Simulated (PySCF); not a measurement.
## Dy(HCOO)3 at several levels of theory

Computed with PySCF 2.14.0 (density fitting, no spin-orbit coupling) at the geometry relaxed with PBE0:

```xyz
13
Dy(HCOO)3 (singlet in the valence; each metal's 4f electrons, 9 of them, lie in its core potential, out of spins and levels)
Dy    0.0000    0.0000    0.0000
O     2.0522    0.2417    1.0710
O     2.0522   -0.2417   -1.0710
C     2.6710    0.0000    0.0000
H     3.7809    0.0000    0.0000
O    -1.2354    1.6564    1.0710
O    -0.8168    1.8981   -1.0710
C    -1.3355    2.3132    0.0000
H    -1.8905    3.2744    0.0000
O    -0.8168   -1.8981    1.0710
O    -1.2354   -1.6564   -1.0710
C    -1.3355   -2.3132    0.0000
H    -1.8905   -3.2744    0.0000
```

```
level                                                              basis    state  HOMO (eV)  gap (eV)  charge on Dy1 (e)  population of f-type functions on Dy1 (polarisation alone where 4f lies in the core)  dipole about the centre of mass (D)  largest force component (eV/Å)
 PBE0      Dy lcecp-1-SVP with ECP55, O def2-SVP, C def2-SVP, H def2-SVP  singlet      -9.00      8.11               1.19                                                                                  0.07                                 0.00                            0.02
 PBE0  Dy lcecp-1-TZVP with ECP55, O def2-TZVP, C def2-TZVP, H def2-TZVP  singlet      -8.98      8.09               1.52                                                                                  0.09                                 0.00                            0.32
```

In the lcecp rows the 4f levels are missing from HOMO and gap, and the state counts the valence alone.

Charges are Mulliken's, which hang on the basis. The relaxation used the grid (50, 194), these runs (75, 302) or, all-electron (x2c bases, spin-free X2C Hamiltonian), (99, 590).

Order these levels, in the first row's basis, by the HOMO–LUMO gap they give here, smallest first.
A. r2SCAN
B. B3LYP
C. M06-L
D. wB97X

A (5.92 eV), C (5.97 eV), B (7.54 eV), D (12.83 eV).

And their other results?


```tsv
level	state	HOMO (eV)	gap (eV)	charge on Dy1 (e)	population of f-type functions on Dy1 (polarisation alone where 4f lies in the core)	dipole about the centre of mass (D)	largest force component (eV/Å)
M06-L	singlet	-7.62	5.97	1.37	0.06	0.00	0.28
wB97X	singlet	-11.46	12.83	1.19	0.07	0.00	0.17
r2SCAN	singlet	-7.66	5.92	1.17	0.07	0.00	0.47
B3LYP	singlet	-8.68	7.54	1.10	0.07	0.00	0.39
```

In the first row's basis the gap widens with exact exchange: 5.9 to 6.0 eV for r2SCAN, M06-L (none); 7.5 to 8.1 eV for B3LYP, PBE0 (a fixed share); 12.8 eV for wB97X (rising or full at long range).

An lcecp potential fixes the number of 4f electrons, so in runs with it no electron can move into or out of that shell.

Cost: 6 timed runs behind this (inputs of 13 atoms) took 6.7 to 26 s of wall time each (median 11 s), on 4 threads of AMD EPYC 9R45 (Zen 5). The hosts were shared, so the times are rough.
